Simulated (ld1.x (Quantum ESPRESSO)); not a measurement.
# uranium: ultrasoft pseudisation with PW91, scalar-relativistic reference atom.

ld1.x (Quantum ESPRESSO) 7.5 input, shortened:

```
&input
   title='U', zed=92., rel=1, dft='PW91', iswitch=3,
   config='[Rn] 5f2 6d2 7s2 7p0'
 /
 &inputp
   pseudotype=3, tm=.true., lloc=-1, rcloc=0.95,
   nlcc=.true., rcore=0.60,
   which_augfun='PSQ', rmatch_augfun_nc=.true.
 /
8
6S  1  0   2.00   0.00  2.15  2.80  0.0
7S  2  0   2.00   0.00  2.15  2.80  0.0
6P  2  1   6.00   0.00  2.30  3.10  0.0
7P  3  1   0.00   0.00  2.30  3.10  0.0
6D  3  2   2.00   0.00  2.05  2.80  0.0
6D  3  2   0.00   1.20  2.05  2.80  0.0
5F  4  3   2.00   0.00  0.90  1.15  0.0
5F  4  3   0.00   3.60  0.90  1.15  0.0
 &test
   configts(1)='5f2 6s2 6p6 6d2 7s2 7p0'
 /
```

All-electron outer shells of the reference configuration (PW91, scalar-relativistic, ld1.x):

| shell | level (eV) | outermost node (bohr) | outermost maximum (bohr) |
| --- | --- | --- | --- |
| 5p | -211.80 | 0.41 | 0.71 |
| 5d | -103.28 | 0.43 | 0.79 |
| 6s | -50.69 | 0.78 | 1.34 |
| 6p | -25.34 | 0.88 | 1.59 |
| 5f | -6.38 | 0.44 | 1.04 |
| 7s | -4.64 | 1.73 | 3.37 |
| 6d | -3.14 | 1.07 | 2.29 |
| 7p | -1.26 | 2.17 | 4.73 |

Results:

| Quantity | Value |
| --- | --- |
| Configuration tests | test run stopped at test 4 of 7 (negative rho), 3 before it not solved; not counted: 5f3 6s2 6p6 6d1 7s2 7p0 (solver errors, printed error -1150 eV); 5f3 6s2 6p6 6d1 7s1 7p0 (solver errors, printed error -1107 eV); 5f3 6s2 6p6 6d1 7s0 7p0 (solver errors, printed error -1024 eV) |
| Lowest eigenvalue of the overlap operator | -2.65 (d channel); it is negative, so in a basis up to 400 Ry S is not positive definite and the file is unfit for use |
| Density cutoff estimated by the generator | 652 Ry |

The ghost test of this file was not conclusive. Its overlap operator is not positive definite in a basis up to 400 Ry (lowest eigenvalue s -0.14, p -0.80, d -2.65), so the file is unfit for use: the generalised eigenproblem breaks down once the basis is large enough, and its test numbers describe a broken file.

Generation and tests took about 5 s on one core of a shared server CPU.
